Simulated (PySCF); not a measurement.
Computed structure and properties of Dy(MeCOO)3

System: Dy(MeCOO)3 (singlet in the valence; each metal's 4f electrons, 9 of them, lie in its core potential, out of spins and levels); start: template (C3v). Method: PySCF 2.14.0, RKS B3LYP, Dy lcecp-1-SVP with ECP55, O def2-SVP, C def2-SVP, H def2-SVP; non-relativistic Hamiltonian with scalar-relativistic core potentials where named; density fitting; no spin-orbit coupling.

Input of the relaxation:

```python
mol = gto.M(atom='''
Dy     0.00000     0.00000     0.00000
O      2.18641    -0.00001     1.10000
O      2.18641    -0.00001    -1.10000
C      2.81642    -0.00001    -0.00000
C      4.32642    -0.00002    -0.00000
H      4.68968    -0.00002    -1.02770
H      4.68971     0.88997     0.51380
H      4.68970    -0.89002     0.51380
O     -1.09320     1.89349     1.10000
O     -1.09320     1.89349    -1.10000
C     -1.40820     2.43909     0.00000
C     -2.16319     3.74680     0.00000
H     -2.34482     4.06140    -1.02770
H     -3.11559     3.61642     0.51380
H     -1.57407     4.50640     0.51380
O     -1.09322    -1.89348     1.10000
O     -1.09322    -1.89348    -1.10000
C     -1.40822    -2.43908     0.00000
C     -2.16323    -3.74678     0.00000
H     -2.34486    -4.06137    -1.02770
H     -1.57412    -4.50639     0.51380
H     -3.11562    -3.61639     0.51380''',
    basis={'Dy': 'lcecp-1-SVP', 'O': 'def2-SVP', 'C': 'def2-SVP', 'H': 'def2-SVP'},
    ecp={'Dy': 'lcecp-1-SVP'},
    charge=0, spin=0)
mf = dft.RKS(mol, xc='B3LYP')
mf.grids.atom_grid = (50, 194)  # f atoms: unpruned, at least (60, 302)
mf = mf.density_fit()  # fitting sets: Dy AutoAux, O def2-universal-JKFIT, C def2-universal-JKFIT, H def2-universal-JKFIT
mf.conv_tol = 1e-08; mf.max_cycle = 55
mf.kernel(dm0)  # dm0: converged density of the start geometry
# quasi-Newton relaxation in Cartesian coordinates to a largest gradient under 0.00045 Eh/bohr, steps kept in the point group
```

Run from Python with OMP_NUM_THREADS=4; the lines above give its settings. Where DIIS fails, smearing, a level shift and second-order steps follow.
It took 12 min on 4 threads of Intel(R) Xeon(R) Processor @ 2.50GHz (Skylake/Cascade Lake), on a shared host, from the converged density of the start.

Course of the relaxation:

```tsv
step	energy above end (eV)	largest force component within the symmetry (eV/Å)
0	0.3557	0.922
1	0.1744	0.367
2	0.0437	0.327
3	0.0072	0.227
4	0.0003	0.040
5	0.0001	0.032
6	0.0001	0.025
7	0.0000	0.008
```

Relaxed geometry (C3v):

```xyz
22

Dy    0.0000    0.0000   -0.0047
O     2.0591    0.0000    1.0825
O     2.0578    0.0000   -1.1157
C     2.7025    0.0000   -0.0187
C     4.2066    0.0000   -0.0070
H     4.6085    0.0000   -1.0271
H     4.5618    0.8845    0.5437
H     4.5618   -0.8845    0.5437
O    -1.0295    1.7833    1.0825
O    -1.0289    1.7821   -1.1157
C    -1.3512    2.3405   -0.0187
C    -2.1033    3.6430   -0.0070
H    -2.3042    3.9911   -1.0271
H    -3.0469    3.5084    0.5437
H    -1.5149    4.3929    0.5437
O    -1.0296   -1.7832    1.0825
O    -1.0289   -1.7821   -1.1157
C    -1.3513   -2.3404   -0.0187
C    -2.1033   -3.6430   -0.0070
H    -2.3043   -3.9911   -1.0271
H    -1.5150   -4.3929    0.5437
H    -3.0469   -3.5084    0.5437
```

```json
{"contact": "Dy1–O2 (MeCOO)", "Å": "2.329"}
{"contact": "Dy1–O9 (MeCOO)", "Å": "2.328"}
{"contact": "Dy1–O16 (MeCOO)", "Å": "2.328"}
```

On the finer grid (75, 302):

```
HOMO                                                          : -7.98 eV
LUMO                                                          : -0.72 eV
Dipole about the centre of mass                               : 0.24 D
Set of Mulliken populations of Dy1 outside the core potential : s 2.32, p 6.39, d 1.10, f 0.06
D3(BJ) dispersion energy (not in the energies)                : -0.880 eV
```

```
atom  Mulliken (e)  Löwdin (e)  spin (e)
 Dy1          1.12        0.64      0.00
  O2         -0.40       -0.22      0.00
  O3         -0.39       -0.21      0.00
  C4          0.22        0.13      0.00
  C5          0.07       -0.06      0.00
  H6          0.04        0.04      0.00
  H7          0.05        0.05      0.00
  H8          0.05        0.05      0.00
  O9         -0.40       -0.22      0.00
 O10         -0.39       -0.21      0.00
 C11          0.22        0.13      0.00
 C12          0.07       -0.06      0.00
 H13          0.04        0.04      0.00
 H14          0.05        0.05      0.00
 H15          0.05        0.05      0.00
 O16         -0.40       -0.22      0.00
 O17         -0.39       -0.21      0.00
 C18          0.22        0.13      0.00
 C19          0.07       -0.06      0.00
 H20          0.04        0.04      0.00
 H21          0.05        0.05      0.00
 H22          0.05        0.05      0.00
```

The 4f levels lie in the core potential and are missing. Their spin isn't counted.

No frequency check is given for this geometry.

Taking off one MeCOO (charge -1, singlet; the rest: singlet) in vacuum, both parts rigid, costs 9.39 eV; the small basis without counterpoise inflates it. Most of it is the attraction of opposite charges; other ways to part are cheaper, and one spin state was tried for the rest.

Rigid scan of MeCOO along the line from its metal:

| distance to the donors' midpoint (Å) | energy (eV) |
| --- | --- |
| 1.76 | 0.842 |
| 1.86 | 0.332 |
| 1.96 | 0.074 |
| 2.06 | 0.000 |
| 2.16 | 0.059 |
| 2.26 | 0.210 |

One start shape was tried, so this needn't be the lowest isomer.

An lcecp potential fixes the number of 4f electrons, so in runs with it no electron can move into or out of that shell.
